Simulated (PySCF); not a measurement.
Al2(mu-OMe)2(OH)4 (C2H10Al2O6), SMILES C[O][Al]([OH])[OH].C[O][Al]([OH])[OH] (of the two monomers; the molecule is their bridged dimer), neutral, multiplicity 1. Atoms are numbered in the order given.

```xyz
20

Al    -0.0028    -0.0070     1.4026
Al     0.0028     0.0070    -1.4026
O     -0.5135     1.0880     0.0075
C     -0.6037     2.5096     0.0223
H     -0.0875     2.8998     0.9123
H     -1.6594     2.8223     0.0392
H     -0.1190     2.9160    -0.8788
O      1.2643     0.8028     2.2233
H      1.3738     0.7329     3.1753
O     -1.1902    -0.7711     2.3717
H     -1.9876    -1.1944     2.0446
O      0.5135    -1.0880    -0.0075
C      0.6037    -2.5096    -0.0223
H      0.0875    -2.8998    -0.9123
H      0.1190    -2.9160     0.8788
H      1.6594    -2.8223    -0.0392
O      1.1902     0.7711    -2.3717
H      1.9876     1.1944    -2.0446
O     -1.2643    -0.8028    -2.2233
H     -1.3738    -0.7329    -3.1753
```
Charge 0, spin multiplicity 1.

Coordinates come from a B3LYP-D3(BJ)/def2-SVP optimisation. The isomer is the one that the SMILES or the coordinates give; other isomers of the formula were not compared. Other conformers were not sampled.

Two levels are set side by side: PBE/pcSseg-1 (PySCF) and B3LYP/pcSseg-1 (PySCF). GIAO shifts against H2O (¹⁷O), TMS (¹H), TMS (¹³C) at the same level; non-relativistic, no solvent, atoms listed together averaged. Differences are taken from unrounded values.

```tsv
quantity	B3LYP
δ(¹⁷O) of O3, O12 (ppm)	21.2
δ(¹³C) of C4, C13 (ppm)	56.2
δ(¹H) of H9, H11, H18, H20 (ppm)	0.93
```

Q: What does PBE give, and how far is it from B3LYP? (An estimate is asked for; the answer gives what the named calculation found.)

A: 
```csv
quantity,PBE,PBE minus B3LYP
"δ(¹⁷O) of O3, O12 (ppm)",29.4,8.2
"δ(¹³C) of C4, C13 (ppm)",57.1,0.9
"δ(¹H) of H9, H11, H18, H20 (ppm)",0.80,-0.13
```

Rough cost on one machine, each run with all the roots and properties that it gave: B3LYP against PBE within a factor of 2.
